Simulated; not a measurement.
An input meant for GaH2(CF3) (CH₂F₃Ga) (charge 0, singlet).

```yaml
crystal:
  periodic: [false, false, false]
  atoms:
    - {symbol: Ga, position_ang: [0.593286, 1.005323, 0.001425]}
    - {symbol: H, position_ang: [2.146441, 0.904887, 0.021116]}
    - {symbol: H, position_ang: [-0.228678, 2.323286, -0.098212]}
    - {symbol: C, position_ang: [-0.434726, -0.726279, 0.040864]}
    - {symbol: F, position_ang: [0.179440, -1.715720, 0.726319]}
    - {symbol: F, position_ang: [-0.573527, -1.169845, -1.240342]}
    - {symbol: F, position_ang: [-1.682234, -0.621653, 0.548819]}
basis:
  gaussian: {orbitals: ANO-RCC-VTZP, fitting: {mean_field: def2-universal-jkfit}}
magnetization: {spin_polarized: true, initial_magnetization: 4}
hamiltonian: {xc: {name: wB97X}}
scf: {omitted_lower_state_checks: [starts]}
```

```sh
$ dft run in.yaml --threads 4 --pin off --events-out ev --progress --plain --max-ram 3916MiB
```

Output, abridged:

```
Functional definition: wB97X
608 factors; integrals over basis functions are off by at most 5.9e-1 eV
608 factors; integrals over basis functions are off by at most 1.7e-4 eV
mean field evaluation 1: about -62112.3149 eV, gradient 3.0e1 eV
mean field evaluation 2: about -62112.1326 eV, gradient 3.8e1 eV
mean field evaluation 4: about -62115.5950 eV, gradient 2.5e0 eV
mean field evaluation 8: about -62115.6557 eV, gradient 1.7e-1 eV
mean field evaluation 16: about -62115.6572 eV, gradient 2.6e-3 eV
mean field -62115.65724395 eV, -2282.7083002104 hartree, gradient 4.6e-5 eV, S^2 6.008322; 0 other end points of the search recorded, 0 dependent functions left out
reference -62115.65722370 eV, -2282.7082994664 hartree; 35, 31 occupied and 156, 160 virtual orbitals, 608 factors
Total energy: -62115.65722370 eV, -2282.7082994664 hartree
Relativity: scalar
Checks for a lower state left out: starts
```

In this input the spin is set far too high (4 unpaired electrons typed, 0 in the singlet as meant). Self-consistency was reached. The result belongs to that input, not to the species as meant.

DK, ANO-RCC and x2c sets are all-electron and run with scalar relativity unless a key says otherwise.

The run behind this (7 atoms in its input) took 21 s of wall time on 4 threads of Arm Neoverse V1. The host was shared with other jobs. The program was a development build.
